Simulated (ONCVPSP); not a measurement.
# Transferability test, ONCV potential for Hf (Z = 72)

```
Element                 : hafnium (Hf)
Generator               : ONCVPSP 4.0.1
Type                    : optimised norm-conserving Vanderbilt (ONCV)
Functional              : PBEsol
Relativity              : scalar-relativistic
Frozen core             : [Kr] 4d10 4f14
Valence charge          : 12
Reference configuration : 5s2 5p6 5d2 6s2
Partial waves           : 5s+6s: rc 1.90 bohr, ncon 3, nbas 7, qcut 5.8 1/bohr, 2 projectors; 5p: rc 1.50 bohr, ncon 5, nbas 8, qcut 5.3 1/bohr, 2 projectors, debl 3.3 Ha; 5d: rc 2.65 bohr, ncon 4, nbas 8, qcut 6 1/bohr, 1 projector
Local potential         : polynomial inside 1.15 bohr (lpopt 2, dvloc0 1 Ha)
Core correction         : none
```

Energies are relative to the spin-unpolarised reference configuration 5s2 5p6 5d2 6s2; without spin polarisation the order of configurations can differ from experiment. Not all tests gave a result: 1 of 4 tests not solved or not reliable.

| valence configuration | charge | ΔE all-electron (eV) | error AE − PS (meV) |
| --- | --- | --- | --- |
| 5s2 5p6 5d2 6s1 | +1 | 8.009 | -2.4 |
| 5s2 5p6 5d2 6s0 | +2 | 22.172 | +1.4 |
| 5s2 5p6 5d1 6s2 6p1 | 0 | 2.008 | +0.9 |

Levels in the configuration 5s2 5p6 5d2 6s0:

| level | all-electron (eV) | pseudo (eV) |
| --- | --- | --- |
| 5s | -82.112 | -82.242 |
| 5p | -50.646 | -50.704 |
| 5d | -16.694 | -16.691 |

The ONCVPSP run behind this took 5.8 s on one thread (processor not recorded).
